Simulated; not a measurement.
Reactions of CH4Cl2O2Si, SMILES `OC(O)(Cl)[SiH2]Cl`.

Calculated with an electronic-structure code (gas phase, PBE0-D4/def2-TZVP geometries, no zero-point term in ΔE). CCSD(T)/CBS adds triple-zeta CCSD(T) − MP2 to the extrapolated MP2 energy (def2 sets, frozen cores). This one scheme is used for every species, atoms too. For atomizations the MP2-based limit and the directly extrapolated one differ by several kJ/mol either way, and by 10 to 25 for some Ge, Se and Sn compounds, so smaller differences from it don't rank the levels. DFT in def2-TZVPP. No spin–orbit coupling; open shells (•) take unrestricted orbitals. Spin–orbit coupling would lower the free atoms: a little for C, Cl, O, Si. For Ge outer-core shells are correlated without core-valence functions, so the limit isn't a true one: a few kJ/mol of doubt a bond, and 10 to 20 or more in all where bonds break to atoms. Scalar relativity is left out up to krypton. Each species was taken in one conformer, which may not be the lowest.

| reaction | CCSD(T)/CBS(def2) (kJ/mol) |
| --- | --- |
| `OC(O)(Cl)[SiH2]Cl` + `[NH2][GeH2][Cl]` → `Cl[SiH2][NH][GeH2][Cl]` + `OC(O)Cl` | -86 |
| `OC(O)(Cl)[SiH2]Cl` → `OC(O)(Cl)Cl` + `[SiH2]` | 384 |
| `OC(O)(Cl)[SiH2]Cl` → `OC(O)Cl` + `[SiH]Cl` | 180 |
| `OC(O)(Cl)[SiH2]Cl` + `CN[SiH2]F` → `CN([SiH2]F)[SiH2]Cl` + `OC(O)Cl` | -83 |
| `OC(O)(Cl)[SiH2]Cl` + HCl → `OC(O)(Cl)Cl` + `[SiH3]Cl` | 56 |
| `OC(O)(Cl)[SiH2]Cl` + `CN[SiH2]O` → `CN([SiH2]O)[SiH2]Cl` + `OC(O)Cl` | ? |
| `OC(O)(Cl)[SiH2]Cl` + H₂ → `OC(Cl)[SiH2]Cl` + H₂O | -72 |
| `OC(O)(Cl)[SiH2]Cl` → C• + 2 Cl• + 4 H• + 2 O• + Si• | 3457 |
| `OC(O)(Cl)[SiH2]Cl` + `S[SiH](Cl)Cl` → `Cl[SiH2]S[SiH](Cl)Cl` + `OC(O)Cl` | ? |
| `OC(O)(Cl)[SiH2]Cl` + H₂ → `OC(O)[SiH2]Cl` + HCl | ? |

**Question.** Fill in the missing values. (Best estimate.)

**Answer.** The program gave: `OC(O)(Cl)[SiH2]Cl` + `CN[SiH2]O` → `CN([SiH2]O)[SiH2]Cl` + `OC(O)Cl`: -83.4 kJ/mol; `OC(O)(Cl)[SiH2]Cl` + `S[SiH](Cl)Cl` → `Cl[SiH2]S[SiH](Cl)Cl` + `OC(O)Cl`: -81.5 kJ/mol; `OC(O)(Cl)[SiH2]Cl` + H₂ → `OC(O)[SiH2]Cl` + HCl: -56.0 kJ/mol.

Largest T1 diagnostic: 0.014, for `[SiH2]`.

Wall-clock times of runs on species here (2 to 14 atoms): PBE0-D4/def2-TZVPP single point (19 runs), 0.05 to 8.5 s each on 2 to 4 threads, plus one NVIDIA H100 GPU for 4 of the runs; CCSD(T)/def2-TZVPP single point (19 runs), 0.1 s to 6 min each on 2 to 4 threads, plus one NVIDIA H100 GPU for 5 of the runs; PBE0-D4/def2-TZVP relaxation (19 runs), 0.15 s to 2.9 min each on 2 to 4 threads, plus one NVIDIA H100 GPU for 4 of the runs; PBE0-D4/def2-TZVP vibrational analysis (15 runs), 0.15 s to 4.2 min each on 2 to 4 threads. They ran on various AMD EPYC and Arm Neoverse processors (where recorded). Some hosts and some GPUs were shared with other jobs. The program was a development build.
